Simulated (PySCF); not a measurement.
A side-by-side comparison of computed properties.

First species: C5HNO3.
Structure used (GFN2-xTB), in Å, numbered top down from 1:
```xyz
10
C5HNO3 angstrom
N      3.1381   -0.6051   -0.0780
C      2.0157   -0.3809   -0.0508
C      0.6364   -0.1135   -0.0170
C     -0.3967   -0.9612    0.0718
C     -1.6492   -0.1585    0.0662
O     -2.7779   -0.5202    0.1290
O     -1.2828    1.1657   -0.0285
C      0.0742    1.2890   -0.0841
O      0.6481    2.3223   -0.1691
H     -0.3970   -2.0330    0.1378
```

Second species: 2-furoic acid, C5H4O3.
SMILES: `O=C(O)C1=CC=CO1`

Levels: CAM-B3LYP/def2-SVPD for dipole moment, HOMO energy, LUMO energy, HOMO–LUMO gap, static isotropic polarisability and electronic spatial extent ⟨r²⟩ about the centre of nuclear charge; TDDFT CAM-B3LYP/def2-SVPD for lowest singlet excitation; TDA CAM-B3LYP/def2-SVPD for lowest triplet excitation (Tamm–Dancoff); GFN2-xTB for rotational constant A and rotational constant C. Geometries: GFN2-xTB. All species are isolated and taken at one optimised geometry, non-relativistic unless stated; the electronic structure was computed with PySCF and density fitting.

Dipoles, sizes and rotational constants follow the conformer. The torsions of the flexible species, by atom-mapped SMILES:
- `[O:1]=[C:2]([OH:3])[c:4]1[cH:5][cH:6][cH:7][o:8]1`: O1–C2–C4–C5 0°, H–O3–C2–O1 0°

Values for the first species:

- Dipole moment: 2.70 D
- HOMO energy: -11.00 eV
- LUMO energy: -3.21 eV
- HOMO–LUMO gap: 7.79 eV
- Lowest singlet excitation: 3.97 eV
- Lowest triplet excitation (Tamm–Dancoff): 3.16 eV
- Static isotropic polarisability: 70.0 au
- Electronic spatial extent ⟨r²⟩ about the centre of nuclear charge: 1081 bohr²
- Rotational constant A: 3.450 GHz
- Rotational constant C: 0.954 GHz

Task: Estimate the same properties for the second species, and the change in each.

Result: 
| property | first | second | second less first |
| --- | --- | --- | --- |
| dipole moment | 2.70 D | 2.26 D | -0.44 D |
| HOMO energy | -11.00 eV | -8.50 eV | +2.50 eV |
| LUMO energy | -3.21 eV | -0.40 eV | +2.81 eV |
| HOMO–LUMO gap | 7.79 eV | 8.10 eV | +0.31 eV |
| lowest singlet excitation | 3.97 eV | 5.33 eV | +1.36 eV |
| lowest triplet excitation (Tamm–Dancoff) | 3.16 eV | 3.41 eV | +0.25 eV |
| static isotropic polarisability | 70.0 au | 68.5 au | -1.5 au |
| electronic spatial extent ⟨r²⟩ about the centre of nuclear charge | 1081 bohr² | 879 bohr² | -202 bohr² |
| rotational constant A | 3.450 GHz | 5.304 GHz | +1.854 GHz |
| rotational constant C | 0.954 GHz | 1.256 GHz | +0.302 GHz |

On the first: In wavenumbers S1 is 32000 cm⁻¹ (1 eV = 8065.54 cm⁻¹). S1 lies 3.82 eV below the HOMO–LUMO gap; its leading configuration is HOMO→LUMO, weight 0.93.

On the second: The principal polarisabilities are 41.3, 69.0 and 95.2 au; their mean is the isotropic value. S1 lies 2.77 eV below the HOMO–LUMO gap; its leading configuration is HOMO−1→LUMO, weight 0.90.

Of two timed runs behind this (TDDFT CAM-B3LYP/def2-SVPD; inputs of 10 to 12 atoms), the shorter needed 24 s of wall time and the longer 36 s, on one thread (processor not recorded).
